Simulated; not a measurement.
Reactions of CH4ClFSn (`[CH3][SnH]([F])[Cl]`).

Calculated with an electronic-structure code (gas phase, PBE0-D4/def2-TZVP geometries, no zero-point term in ΔE). CBS: MP2 limit from def2 TZ/QZ plus the TZ coupled-cluster correction, frozen cores. This one scheme is used for every species, atoms too. For atomizations the MP2-based limit and the directly extrapolated one differ by several kJ/mol either way, and by 10 to 25 for some Ge, Se and Sn compounds, so smaller differences from it don't rank the levels. DFT in def2-TZVPP. Open shells (•) are unrestricted, without spin–orbit coupling. Spin–orbit coupling would lower the free atoms: a little for C, Cl, F; strongly for Sn. Elements past krypton have def2 core potentials. Bonds to Br, Sn are less sure, by a few kJ/mol each and by 10 to 20 or more in all where they break to atoms, as the def2 sets lack core-valence functions. Scalar relativity is left out up to krypton. Each species was taken in one conformer, which may not be the lowest.

```tsv
reaction	PBE0-D4 (kJ/mol)	ωB97X-V (kJ/mol)	HF/CBS(def2) (kJ/mol)	CCSD(T)/CBS(def2) (kJ/mol)
`[CH3][SnH]([F])[Cl]` + `OC(F)(F)F` → `[F][SnH]([Cl])[O]C(F)(F)F` + CH₄	-28	-37	-40	-34
`[CH3][SnH]([F])[Cl]` + `C=CS[SiH2]C` → `[CH3][Sn]([CH3])([F])[Cl]` + `C=CS[SiH3]`	8	7	7	0
`[CH3][SnH]([F])[Cl]` → `[CH3]`• + `[F][SnH][Cl]`•	297	315	204	322
`[CH3][SnH]([F])[Cl]` + ethanol → `CC[O][SnH]([CH3])[F]` + HCl	75	69	86	65
`[CH3][SnH]([F])[Cl]` → `[CH3][Sn][F]` + HCl	122	129	123	122
`[CH3][SnH]([F])[Cl]` + CH₃SH → `C[S][SnH]([CH3])[F]` + HCl	32	38	55	31
`[CH3][SnH]([F])[Cl]` + `C#CC1[SiH2]S1` → `C#[C][SnH]([CH3])[Cl]` + `FC1[SiH2]S1`	128	123	126	125
`[CH3][SnH]([F])[Cl]` → C• + Cl• + F• + 4 H• + Sn•	2578	2611	1905	2620
`[CH3][SnH]([F])[Cl]` + tert-butylamine → `[CH3][SnH]([F])[NH]C(C)(C)C` + HCl	102	100	127	91
`[CH3][SnH]([F])[Cl]` + `NB(F)Br` → `[CH3][SnH]([NH2])[F]` + `FB(Cl)Br`	146	144	164	140
```

Largest T1 diagnostic: 0.017, for `[F][SnH][Cl]`•.

Wall-clock times of runs on species here (2 to 22 atoms): PBE0-D4/def2-TZVPP single point (23 runs), 0.2 to 9 s each on 2 to 6 threads, plus one NVIDIA H100 GPU for 4 of the runs; PBE0-D4/def2-TZVP vibrational analysis (19 runs), 1.5 s to 5.1 min each on 2 to 4 threads, plus one NVIDIA H100 GPU for one of the runs. They ran on various AMD EPYC, Arm Neoverse and Intel Xeon processors (where recorded). Some hosts and some GPUs were shared, and the program was a development build.
